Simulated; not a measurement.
Values are calculated unless marked as measured or tabulated.
All-electron atom: Bh in [Rn] 5f14 6d5 7s2 (the NIST ground configuration). Code: a radial shooting solver on a logarithmic mesh with Libxc functionals. Model: scalar-relativistic Kohn-Sham, exchange-only r2SCAN, spin-polarised, spherical densities, finite nucleus; open shells are filled with parallel spins first (spin-orbit coupling, left out, can overturn this in heavy ions); meta-GGA in the generalised Kohn-Sham scheme; Fermi nuclear charge, rms radius 5.97 fm (estimated from 0.836 A^(1/3) + 0.57 fm).

Normalised radial functions P(r) = r R(r), r in bohr:

r	6p up	6d up
0.001438	0.0078	0.0000
0.002325	0.0161	0.0002
0.003727	0.0322	0.0005
0.006023	0.0626	0.0018
0.009733	0.1128	0.0059
0.01573	0.1756	0.0183
0.02542	0.2015	0.0504
0.04108	0.0846	0.1118
0.06639	-0.1879	0.1668
0.1064	-0.2249	0.0833
0.172	0.2606	-0.1719
0.278	0.1743	-0.1350
0.4492	-0.5440	0.2974
0.726	0.2090	0.1092
1.173	1.0269	-0.5647
1.896	0.5720	-0.7297
3.04	0.1037	-0.4316
4.912	0.0044	-0.1312
7.939	0.0000	-0.0176

6p up: eigenvalue -44.967 eV, 4 radial nodes at r = 0.0484, 0.137, 0.308, 0.672 bohr, <r> = 1.35 bohr, 90 % of the charge inside 1.95 bohr. 6d up: eigenvalue -5.068 eV, 3 radial nodes at r = 0.126, 0.325, 0.785 bohr, <r> = 2.16 bohr, 90 % of the charge inside 3.35 bohr.

The calculation behind this took 0.43 s of wall time on one thread (processor not recorded).
